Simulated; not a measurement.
Program: an electronic-structure code.

C₃H₆BCl, SMILES `C=CB(C)Cl`. The species carries charge 0 and has multiplicity 1. All single points use the PBE0-D4/def2-TZVP geometry. It is one conformer, not always the lowest.

```xyz
11

C    -1.772   -0.323    1.129
C    -0.674   -0.591    0.420
B     0.295    0.479   -0.136
C     1.559    0.133   -0.976
Cl   -0.068    2.190    0.149
H    -2.052    0.700    1.359
H    -2.425   -1.105    1.506
H    -0.441   -1.637    0.222
H     1.912   -0.888   -0.812
H     1.285    0.207   -2.037
H     2.381    0.835   -0.825
```

Q: What is the dipole moment at PBE/def2-TZVPP? (Best estimate.)

A: The calculation gave: 1.46 D, with components (-0.20, -1.44, -0.03) D in this frame, pointing from negative to positive charge.

Q: And with r2SCAN, B3LYP, ωB97M-V? (Estimate.)

A: The calculation gave: r2SCAN 1.54 D, B3LYP 1.52 D, ωB97M-V 1.49 D.

Q: Give the Mulliken charges with PBE, B3LYP, r2SCAN in def2-TZVPP. (An estimate is asked.)

A: The calculation gave: 
```csv
atom,PBE,B3LYP,r2SCAN
C1,-0.12,-0.14,-0.08
C2,-0.15,-0.17,-0.18
B3,0.15,0.18,0.22
C4,-0.33,-0.30,-0.24
Cl5,-0.16,-0.19,-0.18
H6,0.09,0.10,0.08
H7,0.10,0.12,0.08
H8,0.09,0.10,0.08
H9,0.10,0.10,0.06
H10,0.11,0.10,0.08
H11,0.11,0.11,0.07
```

B3LYP here is the variant with VWN-RPA as its local correlation; programs differ in this.

Wall-clock times of runs on this molecule (11 atoms): PBE0-D4/def2-TZVPP single point, 2.3 s; B97M-V/def2-TZVPP single point, 8 s; wB97M-V/def2-TZVPP single point, 9.5 s; PBE0-D4/def2-TZVP relaxation, 82 s; PBE0-D4/def2-TZVP vibrational analysis, 2 min. They ran on 4 threads of Arm Neoverse V2. The hosts were shared, so the times are rough. The program was a development build.
